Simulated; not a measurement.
Np56+, 37 electrons, occupied as [Kr] 4d1.

Method: Dirac Kohn-Sham, PBE, spin-unpolarised, spherical densities, finite nucleus; open shells fill j = l - 1/2 first; Fermi nuclear charge, rms radius 5.7436 fm; computed with a radial shooting solver on a logarithmic mesh with Libxc functionals.

Energy parts (hartree):
part                       energy
total                 -26417.3433
kinetic                33034.7856
electron-nucleus      -63929.8159
Hartree                 4838.6937
exchange-correlation    -361.0066

Orbitals (lengths in bohr, moments of r in powers of bohr; r(90%) holds 90 % of the orbital's charge):
orbital  occ.  eigenvalue (hartree)  r(90%)  <1/r>  small-component weight
1s1/2       2             -4478.507  0.0249  124.8                1.30e-01
2s1/2       2             -933.0726  0.0880  31.68                3.09e-02
2p1/2       2             -905.2264  0.0761  31.66                3.11e-02
2p3/2       4             -756.5852  0.0898  23.10                2.62e-02
3s1/2       2             -317.6075   0.211  11.69                1.09e-02
3p1/2       2             -305.1473   0.203  11.60                1.09e-02
3p3/2       4             -269.6781   0.226  9.340                9.48e-03
3d3/2       4             -250.3289   0.202  9.218                9.31e-03
3d5/2       6             -243.0876   0.208  8.768                8.97e-03
4s1/2       2             -150.1204   0.407  5.557                4.84e-03
4p1/2       2             -144.5503   0.405  5.480                4.77e-03
4p3/2       4             -132.6786   0.439  4.698                4.32e-03
4d3/2       1             -124.2110   0.428  4.579                4.15e-03
4d5/2       0             -121.7710   0.437  4.421                4.04e-03

The highest occupied level is 4d3/2 at -3380.0 eV. The electron density at the nucleus is 6.76e+06 e/bohr^3. For comparison, the ionisation energy in NIST's Atomic Spectra Database is 3413 eV (theoretical). In exact Kohn-Sham theory the highest level is minus the ionisation energy; the functional's error, spin-orbit coupling or QED terms that a run lacks, the filling of open shells and the uncertainty of a tabulated value can all part the two.

Beside tabulated values, note that spin-unpolarised runs miss the spin-polarisation part of the exchange energy of open shells.

Cost: the run behind this took 0.1 s of wall time on one thread (processor not recorded).
